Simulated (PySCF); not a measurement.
**The 32-electron isoelectronic series, spin-free X2C**

All values are computed (PySCF 2.14, energy differences of UHF-based or UKS calculations, no spin-orbit coupling). Each ion has its own even-tempered basis scaled to its charge (20s14p9d5f4g for the first); frozen: [Ne]. Ionisation energies in eV, correlation energies of the ion in mhartree.

| ion | configuration | UHF | LDA | PBE | PBE0 | r2SCAN | MP2 (outer shells) | E_corr MP2 | NIST (with spin-orbit, Breit and QED) |
| --- | --- | --- | --- | --- | --- | --- | --- | --- | --- |
| Sb¹⁹⁺ | [Ar] 3d10 4s2 4p2 (3P) | 546.38 | 548.02 | 547.62 | 547.62 | 547.92 | 547.39 | -1020.6 | 552 ± 4 (t) |
| Xe²²⁺ | [Ar] 3d10 4s2 4p2 (3P) | 691.64 | 693.37 | 692.98 | 692.96 | 693.22 | 692.68 | n/a | 700 ± 4 (t) |
| Nd²⁸⁺ | [Ar] 3d10 4s2 4p2 (3P) | 1031.0 | 1032.9 | 1032.5 | 1032.4 | 1032.6 | 1032.1 | n/a | 1049 ± 4 (t) |
| Ho³⁵⁺ | [Ar] 3d10 4s2 4p2 (3P) | 1510.6 | 1512.7 | 1512.2 | 1512.1 | 1512.4 | 1511.8 | n/a | 1545 ± 5 (t) |
| W⁴²⁺ | [Ar] 3d10 4s2 4p2 (3P) | 2082.7 | n/a | n/a | n/a | n/a | 2083.9 | -1067.0 | 2149.1 ± 2.1 (s) |
| Fr⁵⁵⁺ | [Ar] 3d10 4s2 4p2 (3P) | 3400.3 | 3402.7 | 3402.1 | 3401.9 | 3402.3 | 3401.5 | n/a | 3556 ± 5 (t) |
| U⁶⁰⁺ | [Ar] 3d10 4s2 4p2 (3P) | 3999.6 | 4002.1 | 4001.5 | 4001.3 | 4001.7 | 4000.9 | -1093.8 | 4214 ± 10 (t) |
| Pu⁶²⁺ | [Ar] 3d10 4s2 4p2 (3P) | 4254.6 | 4257.1 | 4256.4 | 4256.3 | 4256.7 | 4255.8 | -1095.8 | 4496 ± 15 (t) |
| Cm⁶⁴⁺ | [Ar] 3d10 4s2 4p2 (3P) | 4518.0 | 4520.5 | 4519.8 | 4519.7 | 4520.1 | 4519.2 | -1100.6 | 4791 ± 24 (t) |
| Cf⁶⁶⁺ | [Ar] 3d10 4s2 4p2 (3P) | 4788.8 | 4791.3 | 4790.6 | 4790.5 | 4790.9 | 4790.0 | -1102.8 | 5100 ± 40 (t) |
| Fm⁶⁸⁺ | [Ar] 3d10 4s2 4p2 (3P) | 5070.3 | 5072.8 | 5072.2 | 5072.0 | 5072.4 | 5071.5 | -1106.0 | 5420 ± 50 (t) |
| No⁷⁰⁺ | [Ar] 3d10 4s2 4p2 (3P) | 5360.3 | 5362.8 | 5362.2 | 5362.1 | 5362.4 | 5361.5 | -1110.7 | 5750 ± 60 (t) |
| Rf⁷²⁺ | [Ar] 3d10 4s2 4p2 (3P) | 5660.1 | 5662.6 | 5662.0 | 5661.8 | 5662.2 | 5661.3 | -1114.5 | 6100 ± 70 (t) |
| Sg⁷⁴⁺ | [Ar] 3d10 4s2 4p2 (3P) | 5969.3 | 5971.7 | 5971.1 | 5971.0 | 5971.4 | 5970.5 | -1119.3 | 6460 ± 90 (t) |
| Hs⁷⁶⁺ | [Ar] 3d10 4s2 4p2 (3P) | 6287.9 | 6290.3 | 6289.7 | 6289.6 | 6290.0 | 6289.1 | -1122.7 | 6840 ± 110 (t) |
| Ds⁷⁸⁺ | [Ar] 3d10 4s2 4p2 (3P) | 6615.7 | 6618.1 | 6617.6 | 6617.4 | 6617.8 | 6616.9 | -1126.9 | 7230 ± 120 (t) |

Each ion has its own basis, so a series isn't perfectly smooth.

NIST values marked (s) are semi-empirical, (t) theoretical. Open shells are high-spin determinants of the terms that Hund's rules give.

Spin-orbit coupling of the open shells is absent from the calculated values and included in NIST's; it grows fast with Z.
